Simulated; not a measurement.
Species: Cu VII. Configuration: [Ar] 3d4 4s1 (not the ground configuration). Method: non-relativistic Kohn-Sham, PBE, spin-polarised, spherical densities, point nucleus; open shells are filled with parallel spins first; computed with a radial shooting solver on a logarithmic mesh with Libxc functionals.

Normalised radial functions P(r) = r R(r), r in bohr:

r,3p up
0.005434,0.0079
0.007978,0.0165
0.01162,0.0331
0.01706,0.0660
0.02504,0.1268
0.03648,0.2280
0.05355,0.3837
0.07862,0.5728
0.1145,0.7042
0.1681,0.6068
0.2468,0.1057
0.3595,-0.6779
0.5278,-1.2660
0.7748,-1.1539
1.128,-0.5846
1.657,-0.1435
2.432,-0.0131
3.543,-0.0003
5.201,0.0000

3p up: eigenvalue -205.87 eV, 1 radial node at r = 0.261 bohr, <r> = 0.692 bohr, 90 % of the charge inside 1.05 bohr.

Timing: the run behind this needed 0.17 s of wall time on one thread (processor not recorded).
